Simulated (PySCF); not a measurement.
Several molecules and their computed UV-vis stick spectra, shuffled. The calculation used PySCF 2.14.0, density-fitted response routines, TDDFT B3LYP/def2-SVPD, vertical, gas phase, core orbitals frozen in the response. Geometries: PBE0-D3(BJ)/def2-SVP; one conformer of each isolated species. Triplets are in the Tamm–Dancoff approximation.

A. `C(=C\B)/O[SiH3]`
B. `C1CO[SiH2]OC1`
C. `FC1=C[C@H]1Cl`
D. `FC1(Cl)C=C1`

Lowest singlet levels (six at most, fewer where fewer were computed) with oscillator strengths:

1. 197 nm (f 0.003); 186 nm (f 0.000); 179 nm (f 0.076); 174 nm (f 0.006); 172 nm (f 0.013); 166 nm (f 0.002); T1 4.77 eV
2. 231 nm (f 0.498); 225 nm (f 0.000); 212 nm (f 0.001); 202 nm (f 0.003); 190 nm (f 0.000); 183 nm (f 0.019); T1 3.47 eV
3. 176 nm (f 0.002); 174 nm (f 0.027); 171 nm (f 0.000); 171 nm (f 0.008); 162 nm (f 0.004); 161 nm (f 0.006); T1 6.74 eV
4. 221 nm (f 0.005); 195 nm (f 0.009); 175 nm (f 0.000); 166 nm (f 0.008); 166 nm (f 0.016); 165 nm (f 0.013); T1 4.76 eV

Question: Which spectrum belongs to which structure?

Answer: 1 = C, 2 = A, 3 = B, 4 = D.
- A: S1 at 5.36 eV, HOMO→LUMO (96%); Löwdin shares by element: HOMO carbon 59%, oxygen 20%, boron 11%; LUMO carbon 39%, boron 34%, oxygen 10% (atoms not listed hold the other 17%); HOMO -7.28 and LUMO -1.77 eV; point group Cs, 2 of its 6 listed states under f = 0.0005.
- B: S1 at 7.04 eV, HOMO→LUMO+1 (94%); Löwdin shares by element: HOMO oxygen 46%, silicon 12%, hydrogen 11% or more (atoms not listed hold the other 30%); LUMO carbon 32%, silicon 17% (atoms not listed hold the other 51%); HOMO -7.78 and LUMO 0.25 eV; point group Cs, 1 of its 6 listed states under f = 0.0005.
- C: S1 at 6.30 eV, HOMO→LUMO (54%), HOMO-1→LUMO (44%); Löwdin shares by element: HOMO carbon 46%, chlorine 43%; LUMO carbon 68% or more, hydrogen 10% or more, fluorine 9%; HOMO -8.03 and LUMO -0.63 eV.
- D: S1 at 5.62 eV, HOMO→LUMO (97%); Löwdin shares by element: HOMO chlorine 54%, carbon 36%; LUMO carbon 79% or more, hydrogen 13%; HOMO -8.06 and LUMO -1.22 eV; point group Cs, 1 of its 6 listed states under f = 0.0005.

Cost: 4 timed runs behind this (TDDFT B3LYP/def2-SVPD; inputs of 7 to 14 atoms) needed 31 to 78 s of wall time each, on one thread of AMD EPYC 9R45 or Arm Neoverse N1 (where recorded). Some hosts were shared with other jobs.
